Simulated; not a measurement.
The numbers below are computed, except where a source is named.
Valence configurations of Ac III (all share [Rn]). Code: a radial shooting solver on a logarithmic mesh with Libxc functionals. Model: Dirac Kohn-Sham, BLYP, spin-unpolarised, spherical densities, point nucleus; open shells fill j = l - 1/2 first. Energies are relative to 7s1; eigenvalues in eV.

7s1: E (eV) 0.000; e(7s1/2) -14.671
6d1: E (eV) 0.303; e(6d3/2) -13.511
5f1: E (eV) 2.463; e(5f5/2) -9.830
7p1: E (eV) 3.598; e(7p1/2) -11.538

NIST lists [Rn] 7s1 as the ground configuration; this level of theory agrees among the configurations tried. The energies are those of spherical spin-averaged densities, not of single terms.

Cost: 4 timed runs behind this needed 0.15 to 0.16 s of wall time each, on one thread (processor not recorded).
